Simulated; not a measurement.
Reactions of GeH4S3, SMILES `[SH][GeH]([SH])[SH]`.

Isolated molecules relaxed with PBE0-D4/def2-TZVP; ΔE leaves out vibrations. CCSD(T)/CBS is the MP2 limit (def2-TZVPP, def2-QZVPP) plus CCSD(T) − MP2 in def2-TZVPP, frozen cores. This one scheme is used for every species, atoms too. Functionals use def2-TZVPP. B3LYP here is the variant with VWN-RPA as its local correlation; programs differ in this. No spin–orbit coupling; open shells (•) take unrestricted orbitals. Spin–orbit coupling would lower the free atoms: a little for F, S; clearly for Ge. For Ge, Mg outer-core shells are correlated without core-valence functions, so the limit isn't a true one: a few kJ/mol of doubt a bond, and 10 to 20 or more in all where bonds break to atoms. Scalar relativity is left out up to krypton. Each species was taken in one conformer, which may not be the lowest.

| reaction | CCSD(T)/CBS(def2) (kJ/mol) |
| --- | --- |
| `[SH][GeH]([SH])[SH]` → Ge• + 4 H• + 3 S• | ? |
| `[SH][GeH]([SH])[SH]` + F• → `[SH][Ge]([SH])[SH]`• + H–F | -244 |
| `[SH][GeH]([SH])[SH]` → `[SH][Ge][SH]` + H₂S | 90 |
| `[SH][GeH]([SH])[SH]` + H₂ → `[SH][GeH2][SH]` + H₂S | 35 |
| `[SH][GeH]([SH])[SH]` → `[SH][Ge]([SH])[SH]`• + H• | 352 |
| `[SH][GeH]([SH])[SH]` + `[NH2][Mg][SH]` → `[SH][Ge]([SH])([SH])[SH]` + `[NH2][MgH]` | ? |
| `[SH][GeH]([SH])[SH]` + `C=C=NC` → `[SH][GeH2][SH]` + `C=C=NCS` | 106 |
| `[SH][GeH]([SH])[SH]` → `[SH][GeH]` + `SS` | 243 |

Fill in the missing values. (Best estimate.)

The program gave: `[SH][GeH]([SH])[SH]` → Ge• + 4 H• + 3 S•: +2266.1 kJ/mol; `[SH][GeH]([SH])[SH]` + `[NH2][Mg][SH]` → `[SH][Ge]([SH])([SH])[SH]` + `[NH2][MgH]`: +81.5 kJ/mol.

Largest T1 diagnostic: 0.015, for `[SH][GeH]`.

Wall-clock times of runs on species here (2 to 10 atoms): PBE0-D4/def2-TZVPP single point (14 runs), 0.05 to 10 s each on 2 to 4 threads, plus one NVIDIA H100 GPU for one of the runs; PBE0-D4/def2-TZVP vibrational analysis (11 runs), 0.15 to 92 s each on 2 to 4 threads, plus one NVIDIA H100 GPU for one of the runs. They ran on various AMD EPYC and Arm Neoverse processors (where recorded). Some hosts and some GPUs were shared, and the program was a development build.
